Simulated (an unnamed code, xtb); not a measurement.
One start, two levels: CH6Cl2Si2 (intended: SMILES [SiH3]C([SiH3])(Cl)Cl), all coordinates scaled by 1.20.

```xyz
11

Si    -0.8999     1.3970    -0.8631
C      0.3349    -0.4655    -0.6942
Si     0.6088    -0.9923     1.4667
Cl     2.2420    -0.1372    -1.5926
Cl    -0.6556    -2.0677    -1.6960
H     -2.4791     1.1277    -0.1227
H     -1.1132     1.8083    -2.5655
H     -0.0820     2.7248    -0.0372
H      1.5814    -2.4589     1.5951
H     -0.9670    -1.2666     2.2120
H      1.4300     0.3304     2.2976
```
Charge 0, spin multiplicity 1.

With GFN2-xTB in xtb 6.7.1 the first stationary point (minimum) lies 545.7 kJ/mol below the start; the intended bonds are there; point group C2v.

**Question.** What does PBE0/def2-TZVP, restricted in the unnamed code give from the same start?

**Answer.** The same connectivity: the first stationary point (minimum) lies 583.9 kJ/mol below the start; the intended bonds are there; point group C2v.
Distances (Å): Si1–C2 1.899, Si1–H6 1.484, Si1–H7 1.481, Si1–H8 1.484, C2–Si3 1.899, C2–Cl4 1.792, C2–Cl5 1.792, Si3–H9 1.481, Si3–H10 1.484, Si3–H11 1.484; angles (°): C2–Si1–H6 108.3, C2–Si1–H7 108.3, C2–Si1–H8 108.3, H6–Si1–H7 110.9, H6–Si1–H8 110.1, H7–Si1–H8 110.9, Si1–C2–Si3 116.3, Si1–C2–Cl4 107.5, Si1–C2–Cl5 107.5, Si3–C2–Cl4 107.5, Si3–C2–Cl5 107.5, Cl4–C2–Cl5 110.5, C2–Si3–H9 108.3, C2–Si3–H10 108.3 (the first ones only).  Bonds are judged by distance (1.2 times the sum of covalent radii, 1.32 for bridging hydrogen, 1.5 where pieces are held stiffly; atoms across a flat four-ring of two O, N, S or halogen bridges, and doubly bridged s-block atoms, are not joined).
